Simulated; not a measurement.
Born–Oppenheimer molecular dynamics of CH$_{8}$BNO (12 atoms, charge 0, multiplicity 1). It starts at the highest image of a converged band, a first-order saddle point between two minima.

All numbers below come from an electronic-structure code, RKS B3LYP/6-31G*.

| Quantity | Value |
| --- | --- |
| ensemble | NVE (velocity Verlet) |
| time step | 0.5 fs |
| steps asked | 200 |
| starting velocities drawn for | 300 K |
| seed | 4277 |

Frames 5 fs apart, positions in Å.

Velocities at 35 fs (Å/ps):

```
B 0.07 -0.23 12.42
N -0.39 -7.32 -5.90
H 7.62 -20.27 -11.38
H 11.66 3.11 -9.35
H 1.66 -25.39 22.36
H 2.11 -6.52 21.97
O 1.72 7.34 -2.40
C -3.68 2.45 -2.56
H -9.77 7.45 14.89
H -13.73 7.98 -1.54
H -6.25 -9.04 -9.08
H 27.83 1.21 -10.37
```

```xyz
12
Properties=species:S:1:pos:R:3 time_fs=35 energy_less_start_eV=-0.050 T=340
B 0.122 0.232 0.372
N 0.010 -0.246 1.767
H -0.818 -0.854 1.944
H 0.834 -0.659 2.203
H 1.253 0.322 -0.105
H -0.741 -0.118 -0.358
O -0.303 1.932 0.691
C -1.524 2.555 0.349
H -2.419 2.011 0.797
H -1.555 3.614 0.678
H -1.577 2.497 -0.734
H -0.157 1.839 1.712
12
Properties=species:S:1:pos:R:3 time_fs=40 energy_less_start_eV=0.066 T=250
B 0.126 0.228 0.429
N 0.008 -0.288 1.745
H -0.729 -0.924 1.901
H 0.861 -0.633 2.147
H 1.231 0.229 0.018
H -0.776 -0.138 -0.303
O -0.287 1.970 0.683
C -1.554 2.565 0.340
H -2.376 2.083 0.817
H -1.591 3.606 0.645
H -1.625 2.467 -0.750
H -0.088 1.862 1.589
12
Properties=species:S:1:pos:R:3 time_fs=45 energy_less_start_eV=-0.023 T=319
B 0.118 0.212 0.451
N 0.011 -0.335 1.748
H -0.725 -1.043 1.927
H 0.902 -0.632 2.148
H 1.274 0.257 0.067
H -0.789 -0.079 -0.300
O -0.264 2.014 0.661
C -1.576 2.573 0.332
H -2.406 2.039 0.869
H -1.566 3.645 0.589
H -1.693 2.454 -0.735
H -0.133 1.939 1.674
12
Properties=species:S:1:pos:R:3 time_fs=50 energy_less_start_eV=-0.102 T=378
B 0.111 0.190 0.436
N 0.013 -0.395 1.777
H -0.677 -1.081 1.976
H 0.887 -0.646 2.194
H 1.249 0.381 0.056
H -0.771 0.020 -0.341
O -0.244 2.062 0.648
C -1.590 2.575 0.336
H -2.354 2.035 0.877
H -1.564 3.650 0.532
H -1.758 2.426 -0.746
H -0.270 2.070 1.597
12
Properties=species:S:1:pos:R:3 time_fs=55 energy_less_start_eV=-0.013 T=310
B 0.114 0.163 0.426
N 0.017 -0.445 1.798
H -0.706 -1.137 2.039
H 0.893 -0.675 2.282
H 1.174 0.496 0.024
H -0.780 0.063 -0.410
O -0.242 2.117 0.636
C -1.584 2.575 0.324
H -2.330 2.037 0.941
H -1.636 3.652 0.511
H -1.790 2.385 -0.714
H -0.275 2.155 1.631
12
Properties=species:S:1:pos:R:3 time_fs=60 energy_less_start_eV=-0.083 T=364
B 0.111 0.126 0.436
N 0.024 -0.487 1.794
H -0.717 -1.113 2.058
H 0.849 -0.677 2.326
H 1.184 0.520 0.000
H -0.752 0.017 -0.368
O -0.256 2.180 0.636
C -1.575 2.575 0.316
H -2.297 2.060 0.976
H -1.736 3.659 0.492
H -1.792 2.317 -0.743
H -0.120 2.189 1.606
12
Properties=species:S:1:pos:R:3 time_fs=65 energy_less_start_eV=-0.196 T=451
B 0.122 0.080 0.469
N 0.032 -0.515 1.761
H -0.768 -1.071 2.051
H 0.847 -0.660 2.365
H 1.173 0.413 0.058
H -0.799 -0.102 -0.293
O -0.265 2.243 0.636
C -1.582 2.580 0.318
H -2.287 2.053 0.957
H -1.795 3.642 0.413
H -1.739 2.265 -0.696
H -0.020 2.242 1.559
12
Properties=species:S:1:pos:R:3 time_fs=70 energy_less_start_eV=-0.101 T=379
B 0.132 0.021 0.500
N 0.041 -0.541 1.729
H -0.812 -0.990 2.046
H 0.802 -0.625 2.369
H 1.237 0.296 0.112
H -0.838 -0.193 -0.189
O -0.257 2.303 0.628
C -1.602 2.586 0.332
H -2.340 2.008 0.954
H -1.820 3.683 0.324
H -1.701 2.211 -0.715
H -0.034 2.351 1.610
12
Properties=species:S:1:pos:R:3 time_fs=75 energy_less_start_eV=-0.122 T=395
B 0.150 -0.038 0.485
N 0.043 -0.579 1.731
H -0.838 -0.907 2.078
H 0.793 -0.602 2.419
H 1.263 0.216 0.121
H -0.838 -0.186 -0.144
O -0.239 2.363 0.630
C -1.631 2.590 0.333
H -2.328 2.048 0.936
H -1.847 3.645 0.291
H -1.720 2.211 -0.664
H -0.154 2.484 1.550
12
Properties=species:S:1:pos:R:3 time_fs=80 energy_less_start_eV=-0.178 T=439
B 0.178 -0.097 0.445
N 0.044 -0.624 1.764
H -0.877 -0.844 2.166
H 0.769 -0.599 2.462
H 1.254 0.179 0.055
H -0.844 -0.108 -0.233
O -0.231 2.422 0.631
C -1.642 2.593 0.316
H -2.342 2.055 1.037
H -1.918 3.680 0.322
H -1.807 2.190 -0.708
H -0.213 2.634 1.631
12
Properties=species:S:1:pos:R:3 time_fs=85 energy_less_start_eV=-0.055 T=344
B 0.192 -0.165 0.420
N 0.038 -0.662 1.791
H -0.851 -0.786 2.222
H 0.774 -0.617 2.489
H 1.284 0.146 -0.049
H -0.738 -0.039 -0.305
O -0.243 2.486 0.645
C -1.651 2.599 0.299
H -2.225 2.103 1.044
H -1.968 3.634 0.346
H -1.867 2.191 -0.670
H -0.176 2.726 1.539
12
Properties=species:S:1:pos:R:3 time_fs=90 energy_less_start_eV=-0.100 T=378
B 0.213 -0.232 0.429
N 0.040 -0.686 1.788
H -0.879 -0.750 2.255
H 0.804 -0.656 2.456
H 1.257 0.022 -0.044
H -0.690 -0.054 -0.345
O -0.266 2.548 0.639
C -1.645 2.615 0.302
H -2.217 2.028 1.089
H -2.021 3.664 0.305
H -1.847 2.151 -0.686
H -0.123 2.844 1.591
```

Of the whole run (100 fs, mean temperature of the second half 393 K): The conserved energy stayed within 0.19 meV per atom of its start (net change -0.0013 meV per atom), so the integration is sound. The kinetic energy rose, since the run started high on the potential surface and went downhill. It ends in pieces (BH4N + CH4O), so much of that is their flight and rotation, not heat. A run of 0.1 ps of so small a system gives no equilibrium averages. The orbitals stay closed-shell, which can raise the energy where a bond breaks towards radicals; this wasn't checked here.

Time of the run: 10 min on 1 thread of AMD EPYC 7R43 64-Core Processor (Zen 3) (shared host), peak memory 0.15 GiB.
